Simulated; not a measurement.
Reactions of C₈H₁₈, SMILES `CCC(C)(C)C(C)C`.

Program: an electronic-structure code. Geometries: PBE0-D4/def2-TZVP. ΔE: electronic, gas phase. CCSD(T)/CBS adds triple-zeta CCSD(T) − MP2 to the extrapolated MP2 energy (def2 sets, frozen cores). This one scheme is used for every species. DFT in def2-TZVPP. For Br outer-core shells are correlated without core-valence functions, which leaves a few kJ/mol of doubt a bond. Scalar relativity is left out up to krypton. Each species was taken in one conformer, which may not be the lowest.

```json
{"reaction": "`CCC(C)(C)C(C)C` + `B[SiH2]O` → `B[SiH2]OCC` + `CC(C)C(C)C`", "B2PLYP (kJ/mol)": "26", "HF/CBS(def2) (kJ/mol)": "4"}
{"reaction": "`CCC(C)(C)C(C)C` + `CC(N)N` → `CNC(C)N` + `CCC(C)(C)CC`", "B2PLYP (kJ/mol)": "20", "HF/CBS(def2) (kJ/mol)": "12"}
{"reaction": "`CCC(C)(C)C(C)C` + `[OH][Al]([F])[Br]` → `C[O][Al]([F])[Br]` + `CCC(C)(C)CC`", "B2PLYP (kJ/mol)": "46", "HF/CBS(def2) (kJ/mol)": "28"}
{"reaction": "`CCC(C)(C)C(C)C` + `CC1CO1` → `CC1(C)CO1` + `CC(C)C(C)(C)C`", "B2PLYP (kJ/mol)": "-25", "HF/CBS(def2) (kJ/mol)": "-28"}
{"reaction": "`CCC(C)(C)C(C)C` + H₂O → ethanol + `CC(C)C(C)C`", "B2PLYP (kJ/mol)": "28", "HF/CBS(def2) (kJ/mol)": "4"}
{"reaction": "`CCC(C)(C)C(C)C` + `CC(=N)BO` → `C/N=C(\\C)BO` + `CCC(C)C(C)C`", "B2PLYP (kJ/mol)": "16", "HF/CBS(def2) (kJ/mol)": "10"}
{"reaction": "`CCC(C)(C)C(C)C` + phenol → `CC(C)c1cccc(O)c1` + `CCC(C)C`", "B2PLYP (kJ/mol)": "-23", "HF/CBS(def2) (kJ/mol)": "-35"}
{"reaction": "`CCC(C)(C)C(C)C` + `CC(C)C` → `CC(C)C(C)(C)C` + `CCC(C)C`", "B2PLYP (kJ/mol)": "-4", "HF/CBS(def2) (kJ/mol)": "-7"}
{"reaction": "`CCC(C)(C)C(C)C` → `CCCCC(C)(C)C`", "B2PLYP (kJ/mol)": "-14", "HF/CBS(def2) (kJ/mol)": "-28"}
{"reaction": "`CCC(C)(C)C(C)C` → `CC(C)CCC(C)C`", "B2PLYP (kJ/mol)": "-14", "HF/CBS(def2) (kJ/mol)": "-30"}
```

Give the CCSD(T)/CBS values in the same order. (Estimate.)

Computed: 43, 27, 58, -23, 50, 27, -12, -2, -6, -4 kJ/mol.

Largest T1 diagnostic: 0.013, for `CC(=N)BO`.

Wall times of runs on species here (3 to 26 atoms): PBE0-D4/def2-TZVPP single point (23 runs), 0.2 to 21 s each on 2 to 6 threads, plus one NVIDIA H100 GPU for 10 of the runs; PBE0-D4/def2-TZVP vibrational analysis (12 runs), 0.8 s to 4.3 min each on 2 to 4 threads, plus one NVIDIA H100 GPU for one of the runs. They ran on various AMD EPYC, Arm Neoverse and Intel Xeon processors (where recorded). Some hosts and some GPUs were shared with other jobs. The program was a development build.
